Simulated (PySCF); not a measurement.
## Spinor energies of Lr⁶⁸⁺ (lawrencium, charge +68)

Start: [Ar] 3d10 4s2 4p5; 4p1/2 filled at m_j = +1/2; 4p3/2 filled at m_j = -3/2, -1/2, +1/2, +3/2. Calculated with PySCF 2.14 in an even-tempered Gaussian basis (15 s from 14 bohr⁻², ratio 2.8; 14 p from 18 bohr⁻², ratio 2.8; 9 d from 31 bohr⁻², ratio 2.8; 4 f from 75 bohr⁻², ratio 3): generalised Hartree-Fock with the X2C-1e Hamiltonian and a Gaussian nucleus; one run each with spin-orbit coupling (SO) screened by Boettger's factors, then bare. This is a chosen level, not necessarily the ground level.

```csv
spinor shell,electrons,"ε, screened SO (eV)","ε, bare SO (eV)",weight of nominal j (bare SO),"rms radius, bare SO (bohr)"
1s1/2,2,-158340.3,-158332.0,1.000,0.0127
2s1/2,2,-34689.1,-34686.4,1.000,0.0516
2p1/2,2,-33720.0,-33870.6,1.000,0.0425
2p3/2,4,-26888.8,-26858.3,1.000,0.0538
3s1/2,2,-12206.2,-12205.5,1.000,0.131
3p1/2,2,-11777.1,-11813.1,1.000,0.123
3p3/2,4,-10081.3,-10073.5,1.000,0.144
3d3/2,4,-9457.2,-9479.5,1.000,0.123
3d5/2,6,-9134.9,-9121.6,1.000,0.128
4s1/2,2,-5820.6,-5820.4,1.000,0.274
4p1/2,1,-5646.0,-5658.0,1.000,0.264
4p3/2,4,-5068.9,-5066.2,1.000,0.288
```

```
   quantity   screened SO       bare SO
E (hartree)  -33520.09658  -33529.38859
        M_J           1/2           1/2
       ⟨J²⟩         0.750         0.750
       ⟨L²⟩         2.298         2.315
       ⟨S²⟩         1.047         1.064
```

Each row is a mean over spinors that exchange with the open shell spreads, by up to 12.577 eV (3p1/2).

Breit and QED terms are absent; they matter most for the inner s and p1/2 levels.

Densities and radii are taken from the X2C orbitals without a picture-change correction, which distorts them close to the nucleus.
